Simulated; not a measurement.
A nudged elastic band was laid between two geometries of AlClH5NO2 (10 atoms, charge 0, multiplicity 1).

Level of theory: RKS PBE-D4/def2-mTZVP.

```
movable images  : 7
climbing image  : yes
spring          : 5.0 eV/Å²
optimiser       : quadratic models (default)
start path      : through a guess of the saddle point
force threshold : 0.03 eV/Å
iteration limit : 60
end points      : relaxed
```

Image 0:

```xyz
10
Properties=species:S:1:pos:R:3
Al -0.002 -0.262 0.344
N 0.057 -0.002 2.153
H -0.808 0.235 2.642
H 0.810 0.550 2.564
Cl 1.538 0.618 -0.849
O -1.555 -0.588 -0.353
H -1.847 -0.149 -1.166
O 0.501 -2.175 0.617
H -0.252 -2.725 0.315
H 0.419 -2.093 1.605
```

Image 8:

```xyz
10
Properties=species:S:1:pos:R:3
Al -0.067 -0.727 0.141
N 0.019 -0.257 2.103
H -0.816 0.287 2.345
H 0.846 0.298 2.347
Cl 1.622 0.356 -0.665
O -1.646 -0.041 -0.061
H -2.136 -0.108 -0.894
O 0.124 -2.451 0.164
H 0.889 -2.842 -0.286
H 0.027 -1.106 2.679
```

Q: Which bonds break or form, and what moves?

A: Bonds broken: O8–H10. Bonds formed: N2–H10.

Q: Give the energies along the band, and the barrier.

A: It converged. The highest image is number 2 of 0 to 8, 1.8 kcal/mol above the first end and 24.0 kcal/mol above the last; the last end lies 22.1 kcal/mol below the first. A vibrational analysis at the climbing image gives one clearly imaginary mode, 740i cm⁻¹: a first-order saddle point. The orbitals stay closed-shell, which can raise the energy where a bond breaks towards radicals; this wasn't checked here.

| image | path coordinate (Å) | energy (kcal/mol) | O8–H10 (Å) | N2–H10 (Å) |
| --- | --- | --- | --- | --- |
| 0 | 0.00 | 0.0 | 1.00 | 2.19 |
| 1 | 0.39 | 0.4 | 1.02 | 1.87 |
| 2 | 0.78 | 1.8 | 1.15 | 1.48 |
| 3 | 1.36 | -14.4 | 1.79 | 1.06 |
| 4 | 1.95 | -20.4 | 2.27 | 1.03 |
| 5 | 2.53 | -22.0 | 2.58 | 1.03 |
| 6 | 3.11 | -22.1 | 2.57 | 1.03 |
| 7 | 3.71 | -22.0 | 2.75 | 1.03 |
| 8 | 4.30 | -22.1 | 2.85 | 1.03 |

Q: What is the geometry of the highest image?

A: 
```xyz
10
Properties=species:S:1:pos:R:3:forces:R:3
Al -0.013 -0.362 0.194 0.00 0.00 0.00
N 0.088 -0.171 2.080 0.00 0.00 0.00
H -0.766 0.040 2.600 0.00 0.00 0.00
H 0.861 0.337 2.513 0.00 0.00 0.00
Cl 1.526 0.603 -0.920 0.00 0.00 0.00
O -1.622 -0.473 -0.414 0.00 0.00 0.00
H -1.884 -0.028 -1.234 0.00 0.00 0.00
O 0.500 -2.130 0.729 0.00 0.00 0.00
H -0.172 -2.826 0.600 0.00 0.00 0.00
H 0.343 -1.581 1.726 0.00 0.00 0.00
```

Q: What are the harmonic wavenumbers there?

A: 740i, 117, 146, 175, 210, 256, 353, 388, 503, 563, 641, 658, 680, 737, 743, 814, 846, 1496, 1573, 1867, 3446, 3532, 3713, 3798 cm⁻¹.

Run time: 3.4 min on 4 threads of Arm Neoverse V2, on a shared host, peak memory 0.18 GiB.
